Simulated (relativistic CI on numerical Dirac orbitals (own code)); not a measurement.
## Energy levels of Mc CII

Computed by Dirac-Coulomb-Breit CI, KLI orbitals optimised for each configuration, model QED (radiative potential, 1s self-energy scaled to tabulated hydrogen-like ionisation energies up to Z = 110 and extrapolated), unscaled Slater integrals (own radial code, finite nucleus).

Configurations in the expansion (outside the closed core [Ne]): 3s²3p², 3s²3p3d, 3s3p³, 3s²3d², 3p⁴, 3s3p²3d, 3p²3d², 3s3p3d², 3p³3d, 3s²3d4s, 3s²3p4s, 3s²3d4p, 3s²3p4p, 3s3p3d4s, 3s²3p4d, 3s²3p4f. Levels of other configurations are missing.

```tsv
No.	Configuration	Term	J	E (Ry)	%	Next component (%)	jj configuration (%)
41	3s3p²3d	³P	0	575.136	26	22 3s²3d² ³P	3d3/2^2 (35)
42	3s²3d²	³F	2	579.475	36	15 3s3p²3d ³F	3d3/2^2 (52)
43	3s²3d²	³P	0	582.940	36	29 3s3p²3d ³P	3d3/2^2 (59)
44	3s²3p3d	³F°	4	588.175	99		3p3/2 3d5/2 (99)
45	3s²3p3d	¹D°	2	589.629	45	42 ³P°	3p3/2 3d5/2 (99)
46	3s3p3d²	⁵G°	2	591.288	31	24 ³F°	3s 3p1/2 3d3/2^2 (69)
47	3s²3p3d	³D°	3	591.933	68	29 ¹F°	3p3/2 3d5/2 (99)
48	3s²3p3d	¹P°	1	593.518	60	28 ³P°	3p3/2 3d5/2 (99)
49	3p³3d	³P°	0	594.012	45	19 3s3p3d² ³P°	3p3/2 3d3/2 (68)
50	3s3p3d²	³G°	3	594.311	19	15 ³F°	3s 3p1/2 3d3/2^2 (63)
51	3s3p3d²	⁵G°	2	594.571	20	17 3p³3d ³D°	3p3/2 3d3/2 (53)
52	3p³3d	³D°	1	595.087	31	23 ³P°	3p3/2 3d3/2 (83)
53	3p³3d	³F°	3	596.754	17	15 ¹F°	3p3/2 3d3/2 (63)
54	3s3p3d²	³D°	1	600.642	32	19 ⁵F°	3s 3p1/2 3d3/2^2 (99)
55	3s3p3d²	³P°	0	600.701	38	28 ⁵D°	3s 3p1/2 3d3/2^2 (68)
56	3s3p3d²	³D°	1	601.710	24	21 ³P°	3s 3p1/2 3d3/2^2 (85)
57	3s3p3d²	³D°	2	602.313	25	13 ¹D°	3s 3p1/2 3d3/2^2 (84)
58	3s3p²3d	⁵D	4	608.055	45	34 ⁵F	3s 3p1/2 3p3/2 3d5/2 (99)
59	3s3p²3d	³P	2	610.832	34	17 ⁵P	3s 3p1/2 3p3/2 3d5/2 (97)
60	3s3p²3d	³G	5	610.897	65	35 ⁵F	3s 3p1/2 3p3/2 3d5/2 (100)
61	3s3p²3d	⁵P	3	612.028	36	35 ³F	3s 3p1/2 3p3/2 3d5/2 (99)
62	3s3p²3d	³D	3	613.316	61	12 ³F	3s 3p1/2 3p3/2 3d5/2 (96)
63	3s3p²3d	³P	1	613.920	31	30 ³D	3s 3p1/2 3p3/2 3d5/2 (100)
64	3s3p²3d	³F	4	614.005	44	31 ¹G	3s 3p1/2 3p3/2 3d5/2 (96)
65	3s3p²3d	¹D	2	614.534	34	22 ³P	3s 3p1/2 3p3/2 3d5/2 (98)
66	3s3p²3d	³D	3	615.202	37	19 ³F	3s 3p1/2 3p3/2 3d5/2 (85)
67	3s3p²3d	³F	4	615.353	53	20 ³G	3s 3p1/2 3p3/2 3d5/2 (85)
68	3s3p²3d	³D	1	615.769	27	27 ³P	3s 3p1/2 3p3/2 3d5/2 (84)
69	3s3p²3d	³P	2	617.364	23	18 ³D	3s 3p1/2 3p3/2 3d5/2 (74)
70	3s3p²3d	¹F	3	617.575	32	30 ³F	3s 3p1/2 3p3/2 3d5/2 (84)
```

Energies count from the lowest computed level; ° marks odd parity. Filled j subshells are mostly left out of the jj labels.

The mean weight of the leading LS term, summed over parents, in these 30 levels is 39 %, and that of the leading jj configuration (from the same eigenvectors) 82 %, so jj coupling describes them better and the LS labels are nominal.

At this charge energies of transitions that change n are usually good to better than 1 %, and those within a shell (Δn = 0) to a few per cent.

LS names give the leading component of a level, which can be under half, so a name can repeat, a term be missing and a line seem to break the LS rules.

Time and hardware: the run behind this took 0.71 s of wall time on one thread (processor not recorded).
